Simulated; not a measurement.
Start from `[CH3][GeH2]/[N]=C\O` and change one atom or group (the configuration at the double bond changes too) to get `O/C=N/CF`.

PBE0-D4/def2-TZVP geometries, multiplicity 1. Each molecule was computed in one conformer, which needn't be the lowest.

Scalar relativity is left out up to krypton.

| property | `[CH3][GeH2]/[N]=C\O` |
| --- | --- |
| LUMO energy (B3LYP/def2-TZVPP) / eV | -0.11 |
| HOMO energy (ωB97M-V/def2-TZVPP) / eV | -9.64 |
| size of the dipole moment (B3LYP/def2-TZVPP) / D | 1.50 |
| HOMO energy (B3LYP/def2-TZVPP) / eV | -7.11 |
| size of the dipole moment (PBE/def2-TZVPP) / D | 1.47 |
| HOMO–LUMO gap (B3LYP/def2-TZVPP) / eV | 7.00 |

Task: Give the same properties after the change, and the shifts. (Estimate.)

Result: the program gave:
```csv
property,`O/C=N/CF`,shift
LUMO energy (B3LYP/def2-TZVPP) / eV,-0.03,0.08
HOMO energy (ωB97M-V/def2-TZVPP) / eV,-10.20,-0.56
size of the dipole moment (B3LYP/def2-TZVPP) / D,1.10,-0.40
HOMO energy (B3LYP/def2-TZVPP) / eV,-7.71,-0.60
size of the dipole moment (PBE/def2-TZVPP) / D,1.08,-0.39
HOMO–LUMO gap (B3LYP/def2-TZVPP) / eV,7.68,0.68
```

With PBE0 the HOMO falls by 0.58 eV and the LUMO rises by 0.11 eV, so the gap widens by about 0.69 eV. PBE moves the HOMO by -0.61 eV and ωB97M-V by -0.56 eV. Dipoles are sizes alone; their direction can turn.

B3LYP here is the variant with VWN-RPA as its local correlation; programs differ in this.

Positive LUMOs are unbound, so they and the gaps depend on the basis.

Wall-clock times of runs on species here (9 to 12 atoms): PBE0-D4/def2-TZVPP single point (2 runs), 3.2 to 3.9 s each on 2 to 4 threads; B97M-V/def2-TZVPP single point, 11 s on 2 threads; PBE0-D4/def2-TZVP relaxation (2 runs), 29 to 45 s each on 2 to 4 threads; PBE0-D4/def2-TZVP vibrational analysis, 2.2 min on 2 threads. The processor was Arm Neoverse V1. The hosts were shared, so the times are rough. The program was a development build.
